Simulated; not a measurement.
All-electron atom: Nb IV in [Kr] 4d1 5d1 (not the ground configuration).

Method: Dirac Kohn-Sham, PBEsol, spin-unpolarised, spherical densities, point nucleus; open shells fill j = l - 1/2 first; computed with a radial shooting solver on a logarithmic mesh with Libxc functionals.

Energy parts (Ry):
part                        energy
total                  -7631.21358
kinetic                 7899.29292
electron-nucleus      -18327.72489
Hartree                 3028.26550
exchange-correlation    -231.04711

Orbitals (lengths in bohr, moments of r in powers of bohr; r(90%) holds 90 % of the orbital's charge):
| orbital | occ. | eigenvalue (Ry) | <r^4> | <r> | r(90%) |
|---|---|---|---|---|---|
| 1s1/2 | 2 | -1383.763 | 7.999e-06 | 0.03611 | 0.0647 |
| 2s1/2 | 2 | -196.0409 | 0.001494 | 0.1578 | 0.244 |
| 2p1/2 | 2 | -180.1787 | 0.0009964 | 0.1346 | 0.220 |
| 2p3/2 | 4 | -173.1466 | 0.001109 | 0.1391 | 0.226 |
| 3s1/2 | 2 | -35.09146 | 0.07891 | 0.4432 | 0.656 |
| 3p1/2 | 2 | -29.12204 | 0.08263 | 0.4387 | 0.664 |
| 3p3/2 | 4 | -27.98145 | 0.09049 | 0.4492 | 0.680 |
| 3d3/2 | 4 | -17.43509 | 0.09812 | 0.4307 | 0.691 |
| 3d5/2 | 6 | -17.22250 | 0.1011 | 0.4342 | 0.696 |
| 4s1/2 | 2 | -7.05422 | 3.184 | 1.137 | 1.65 |
| 4p1/2 | 2 | -5.36053 | 4.659 | 1.236 | 1.82 |
| 4p3/2 | 4 | -5.19334 | 5.060 | 1.262 | 1.85 |
| 4d3/2 | 1 | -2.67653 | 15.83 | 1.619 | 2.47 |
| 4d5/2 | 0 | -2.65707 | 16.22 | 1.629 | 2.48 |
| 5d3/2 | 1 | -1.09115 | 539.9 | 4.186 | 5.94 |
| 5d5/2 | 0 | -1.08762 | 546.5 | 4.199 | 5.96 |

The highest occupied level is 5d3/2 at -14.846 eV. The configuration is held as typed, so some empty levels lie below it. The density falls to 0.001 e/bohr^3 at r = 4.71 bohr. Summed over all electrons, <r^2> = 40.61 bohr^2, which gives a Langevin (diamagnetic) susceptibility term of -32.2 x 10^-6 cm^3/mol.

Timing: the run behind this took 0.13 s of wall time on one thread (processor not recorded).
